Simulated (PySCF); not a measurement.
C2H6Zn, triplet, at a GFN2-xTB geometry (such geometries of metal compounds can be far from the true shape) (a higher spin typed on purpose: for a closed-shell molecule this is an excited state).

The PySCF input:
```python
from pyscf import gto, scf, dft

mol = gto.M(
    atom='''
Zn    0.19054193   -0.64890903    0.11807146
C     0.92061324    1.19842274   -1.15616563
H     1.93030660    0.91575429   -1.41543436
H     0.87661335    2.09130864   -0.55620088
H     0.26322321    1.23423769   -2.01028096
C    -1.51792361    0.83577561    0.78603551
H    -2.24851058    0.16792023    1.21825567
H    -1.89189007    1.36631469   -0.07292682
H    -1.06213831    1.48654517    1.51522418
''',
    basis='def2-tzvpd',
    spin=2,
    verbose=4,
)

mf = dft.UKS(mol)
mf.xc = 'camb3lyp'
mf = mf.density_fit(auxbasis='def2-universal-jkfit')
mf.kernel()
mf.analyze()
```

Problem. What does this run give for the dipole moment, HOMO energy, number of basis functions?

Solution. 
```
Quantity                      Value
-------------------------  --------
dipole moment                1.05 D
HOMO energy                -6.03 eV
number of basis functions       179
```

These values belong to the state on which the SCF converged, which isn't shown to be the lowest.

Problem. Roughly what does it cost on one core?

Solution. around 22 core-seconds (rough).
